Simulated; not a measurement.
Results at the PBE0-D4/def2-TZVP geometry: HOMO–LUMO gap (ωB97M-V/def2-TZVPP) 7.80 eV; HOMO–LUMO gap (PBE/def2-TZVPP) 2.41 eV; LUMO energy (B3LYP/def2-TZVPP) -1.90 eV.

Each molecule was computed in one conformer, which needn't be the lowest.

Task: Which molecule gave them?
A. `C[N](C)[Y]([OH])[O][SiH3]`
B. `[CH3][Y]([F])[F]`
C. `C[O][Y]([NH2])[O]C`
D. `[CH3][Y]([OH])[F]`

Result: A. The others give `[CH3][Y]([F])[F]`: 8.21, 2.80, -2.54; `[CH3][Y]([OH])[F]`: 8.20, 2.77, -2.18; `C[O][Y]([NH2])[O]C`: 8.74, 3.11, -1.64.

B3LYP here is the variant with VWN-RPA as its local correlation; programs differ in this.

Wall times of runs on species here: PBE0-D4/def2-TZVP vibrational analysis (2 runs), 35 to 89 s each. They ran on 2 to 4 threads (processor not recorded). Development build of the program.
